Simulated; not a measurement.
Results of a calculation; reference values are marked as such.
Species: Cd2+. Configuration: [Kr] 4d10.

Code: a radial shooting solver on a logarithmic mesh with Libxc functionals. Model: Dirac Kohn-Sham, revPBE, spin-unpolarised, spherical densities, finite nucleus; Fermi nuclear charge, rms radius 4.6087 fm.

Energy parts (hartree):
| part | energy |
|---|---|
| total | -5595.17659 |
| kinetic | 5866.94217 |
| electron-nucleus | -13543.17023 |
| Hartree | 2235.54860 |
| exchange-correlation | -154.49713 |

Orbitals (lengths in bohr, moments of r in powers of bohr; r(90%) holds 90 % of the orbital's charge):
\begin{tabular}{lrrrr}
orbital & occ. & eigenvalue (hartree) & r(90%) & <r^4> \\ \hline
1s1/2 & 2 & -974.8899 & 0.0546 & 4.064e-06 \\
2s1/2 & 2 & -145.2787 & 0.203 & 0.0007160 \\
2p1/2 & 2 & -135.2835 & 0.182 & 0.0004648 \\
2p3/2 & 4 & -128.2112 & 0.189 & 0.0005392 \\
3s1/2 & 2 & -27.63967 & 0.527 & 0.03298 \\
3p1/2 & 2 & -23.63517 & 0.526 & 0.03245 \\
3p3/2 & 4 & -22.37202 & 0.542 & 0.03650 \\
3d3/2 & 4 & -15.29071 & 0.526 & 0.03242 \\
3d5/2 & 6 & -15.03406 & 0.531 & 0.03365 \\
4s1/2 & 2 & -4.58140 & 1.28 & 1.156 \\
4p1/2 & 2 & -3.29953 & 1.39 & 1.605 \\
4p3/2 & 4 & -3.08640 & 1.43 & 1.830 \\
4d3/2 & 4 & -1.13123 & 1.96 & 6.540 \\
4d5/2 & 6 & -1.10491 & 1.98 & 6.924 \\
\end{tabular}

The highest occupied level is 4d5/2 at -30.066 eV. For comparison, the ionisation energy in NIST's Atomic Spectra Database is 37.47 eV (measured). In exact Kohn-Sham theory the highest level is minus the ionisation energy, but local and semilocal functionals leave it too shallow, through self-interaction and a potential that decays too fast; potentials with the right tail come closer. The density falls to 0.001 e/bohr^3 at r = 3.24 bohr.

The run behind this took 0.15 s (wall time) on one thread (processor not recorded).
